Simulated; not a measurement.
Pu, configuration [Rn] 5f6 7s2 (the NIST ground configuration). All-electron calculation, Dirac Kohn-Sham, PBE, spin-unpolarised, spherical densities, finite nucleus; open shells fill j = l - 1/2 first; Fermi nuclear charge, rms radius 5.8948 fm. Program: a radial shooting solver on a logarithmic mesh with Libxc functionals.

Unscreened Slater integrals over Kohn-Sham orbitals (hartree). Large and small components are both included. Empty in this configuration: 5f7/2.

F0(5f5/2,5f5/2): 0.65153
F2(5f5/2,5f5/2): 0.31195
F4(5f5/2,5f5/2): 0.20018
F0(5f5/2,7s1/2): 0.27557
G3(5f5/2,7s1/2): 0.018848
F0(5f5/2,6p3/2): 0.53573
F2(5f5/2,6p3/2): 0.23647
G2(5f5/2,6p3/2): 0.16443
G4(5f5/2,6p3/2): 0.11874
F0(5f5/2,6p1/2): 0.59286
G2(5f5/2,6p1/2): 0.21549
F0(5f5/2,5f7/2): 0.63590
F2(5f5/2,5f7/2): 0.30280
F4(5f5/2,5f7/2): 0.19391
G2(5f5/2,5f7/2): 0.30241
G4(5f5/2,5f7/2): 0.19373
G6(5f5/2,5f7/2): 0.14096
F0(7s1/2,7s1/2): 0.21773
F0(7s1/2,6p3/2): 0.26940
G1(7s1/2,6p3/2): 0.029765
F0(7s1/2,6p1/2): 0.27352
G1(7s1/2,6p1/2): 0.016043
F0(7s1/2,5f7/2): 0.27397
G3(7s1/2,5f7/2): 0.021254
F0(6p3/2,6p3/2): 0.48430
F2(6p3/2,6p3/2): 0.26326
F0(6p3/2,6p1/2): 0.51821
G2(6p3/2,6p1/2): 0.26389
F0(6p3/2,5f7/2): 0.52675
F2(6p3/2,5f7/2): 0.23543
G2(6p3/2,5f7/2): 0.16847
G4(6p3/2,5f7/2): 0.12080
F0(6p1/2,6p1/2): 0.56351
F0(6p1/2,5f7/2): 0.58127
G4(6p1/2,5f7/2): 0.15324
F0(5f7/2,5f7/2): 0.62104
F2(5f7/2,5f7/2): 0.29442
F4(5f7/2,5f7/2): 0.18822
F6(5f7/2,5f7/2): 0.13683

Time and hardware: the run behind this took 0.24 s of wall time on one thread (processor not recorded).
